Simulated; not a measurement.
Reactions of `CO[Si](N)(F)F`.

Program: an electronic-structure code. Geometries: PBE0-D4/def2-TZVP. ΔE: electronic, gas phase. CCSD(T)/CBS adds triple-zeta CCSD(T) − MP2 to the extrapolated MP2 energy (def2 sets, frozen cores). This one scheme is used for every species, atoms too. DFT in def2-TZVPP. No spin–orbit coupling; open shells (•) take unrestricted orbitals. Spin–orbit coupling would lower the free atoms: a little for C, F, O, Si. Elements past krypton have def2 core potentials. For Ga, Mo outer-core shells are correlated without core-valence functions, so the limit isn't a true one: a few kJ/mol of doubt a bond, and 10 to 20 or more in all where bonds break to atoms. Scalar relativity is left out up to krypton. One conformer a species, not always the lowest.

```csv
reaction,CCSD(T)/CBS(def2) (kJ/mol)
`CO[Si](N)(F)F` + NH₃ → `N[Si](N)(F)F` + CH₃OH,41
`CO[Si](N)(F)F` → C• + 2 F• + 5 H• + N• + O• + Si•,?
`CO[Si](N)(F)F` → `F[Si]F` + `CON`,560
`CO[Si](N)(F)F` + HCl → `N[Si](F)(F)Cl` + CH₃OH,21
`CO[Si](N)(F)F` + `[F][GaH][SiH3]` → `CO[SiH](N)F` + `[F][Ga]([F])[SiH3]`,?
`CO[Si](N)(F)F` + `F[C@H]1O[C@H]1[SiH3]` → `CO[Si](N)(F)[SiH3]` + `F[C@@H]1O[C@H]1F`,?
`CO[Si](N)(F)F` + H₂ → `CO[SiH](N)F` + H–F,139
`CO[Si](N)(F)F` + `[NH2][Mo](=[S])(=[S])[Cl]` → `CO[Si](N)(F)Cl` + `[NH2][Mo]([F])(=[S])=[S]`,77
`CO[Si](N)(F)F` + CH₃SH → `CO[Si](F)(F)SC` + NH₃,12
`CO[Si](N)(F)F` + `N[SiH2]O[SiH3]` → `N[SiH2]O[Si](N)(F)F` + `CO[SiH3]`,-3
```

(1) Fill in the missing values. (An estimate is asked.)

Largest T1 diagnostic: 0.024, for `[NH2][Mo]([F])(=[S])=[S]`.

Results:

(1) The calculation gave: `CO[Si](N)(F)F` → C• + 2 F• + 5 H• + N• + O• + Si•: +4507.5 kJ/mol; `CO[Si](N)(F)F` + `[F][GaH][SiH3]` → `CO[SiH](N)F` + `[F][Ga]([F])[SiH3]`: +62.0 kJ/mol; `CO[Si](N)(F)F` + `F[C@H]1O[C@H]1[SiH3]` → `CO[Si](N)(F)[SiH3]` + `F[C@@H]1O[C@H]1F`: +223.1 kJ/mol.

Wall times of runs on species here (2 to 14 atoms): PBE0-D4/def2-TZVPP single point (24 runs), 0.05 to 12 s each on 2 to 4 threads, plus one NVIDIA H100 GPU for 3 of the runs; PBE0-D4/def2-TZVP vibrational analysis (19 runs), 0.15 s to 6.4 min each on 2 to 4 threads. They ran on various AMD EPYC, Arm Neoverse and Intel Xeon processors (where recorded). Some hosts and some GPUs were shared, so the times are rough. The program was a development build.
